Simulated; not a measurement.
Hs I, configuration [Rn] 5f14 6d6 7s2.

Method: scalar-relativistic Kohn-Sham, PBE, spin-polarised, spherical densities, finite nucleus; open shells are filled with parallel spins first (spin-orbit coupling, left out, can overturn this in heavy ions); Fermi nuclear charge, rms radius 5.97 fm (estimated from 0.836 A^(1/3) + 0.57 fm); hard spherical wall at 7 bohr; computed with a radial shooting solver on a logarithmic mesh with Libxc functionals.

Energy parts (hartree):
| part | energy |
|---|---|
| total | -42525.2157 |
| kinetic | 54615.2629 |
| electron-nucleus | -111842.7169 |
| Hartree | 15338.6944 |
| exchange-correlation | -636.4562 |

Orbitals (lengths in bohr, moments of r in powers of bohr; r(max) is where P^2 peaks; r(90%) holds 90 % of the orbital's charge):
orbital  occ.  eigenvalue (hartree)  r(90%)   <1/r>      <r>    r(max)
1s down     1             -6398.947  0.0199   170.6  0.01051  0.005804
1s up       1             -6398.947  0.0199   170.6  0.01051  0.005804
2s up       1             -1279.479  0.0696   40.31  0.04408   0.03683
2s down     1             -1279.475  0.0696   40.31  0.04408   0.03683
2p up       3             -985.8912  0.0717   29.84  0.04359   0.03347
2p down     3             -985.8879  0.0717   29.84  0.04359   0.03347
3s up       1             -339.1661   0.169   14.50   0.1147    0.1060
3s down     1             -339.1649   0.169   14.50   0.1147    0.1060
3p up       3             -260.3718   0.185   11.65   0.1231    0.1133
3p down     3             -260.3706   0.185   11.65   0.1231    0.1133
3d up       5             -208.6834   0.175   10.56   0.1133   0.09360
3d down     5             -208.6809   0.175   10.56   0.1133   0.09360
4s up       1             -94.62328   0.350   6.352   0.2449    0.2348
4s down     1             -94.62039   0.350   6.352   0.2449    0.2348
4p up       3             -69.08177   0.392   5.268   0.2720    0.2598
4p down     3             -69.07920   0.392   5.268   0.2720    0.2598
4d up       5             -49.39099   0.413   4.727   0.2808    0.2623
4d down     5             -49.38790   0.413   4.727   0.2808    0.2623
4f up       7             -30.54863   0.408   4.376   0.2679    0.2220
4f down     7             -30.54568   0.408   4.376   0.2679    0.2220
5s up       1             -23.42416   0.686   2.989   0.4875    0.4707
5s down     1             -23.41701   0.686   2.989   0.4875    0.4707
5p up       3             -15.02937   0.793   2.477   0.5601    0.5347
5p down     3             -15.02328   0.793   2.477   0.5601    0.5347
5d up       5              -8.00282   0.920   2.104   0.6369    0.5903
5d down     5              -7.99697   0.919   2.104   0.6367    0.5904
6s up       1              -3.83867    1.45   1.316    1.027    0.9537
6s down     1              -3.80743    1.44   1.323    1.023    0.9517
6p up       3              -1.74162    1.87   1.004    1.299     1.163
6p down     3              -1.68034    1.85   1.014    1.289     1.157
5f up       7              -1.56496    1.23   1.625   0.8036    0.6696
5f down     7              -1.55028    1.22   1.631   0.7991    0.6693
7s up       1              -0.29627    3.94  0.4655    2.703     2.334
7s down     1              -0.23390    4.11  0.4473    2.800     2.385
6d up       5              -0.20845    3.18  0.6293    2.050     1.600
6d down     1              -0.13042    3.35  0.6171    2.115     1.592
7p up       0              -0.01004    5.12  0.3290    3.657     3.382
7p down     0               0.02297    5.22  0.3159    3.760     3.531
7d up       0               0.25048    5.76  0.2989    4.323     4.712
7d down     0               0.27330    5.78  0.3062    4.317     4.782
6f up       0               0.32945    5.69  0.2524    4.338     4.541
6f down     0               0.35137    5.74  0.2448    4.426     4.635

The highest occupied level is 6d down at -3.549 eV. The spin density at the nucleus is -4.2 e/bohr^3 (1s -0.2, 2s -7.1, 3s 2.6, 4s 4.4, 5s 0.8, 6s -117.0, 7s 112.1). The pressure on the wall is 0.534 GPa.

Run on one thread of a shared host, so times are rough (Arm Neoverse N1): 0.48 s of CPU time, 0.48 s wall, 15 iterations on 1971 mesh points.
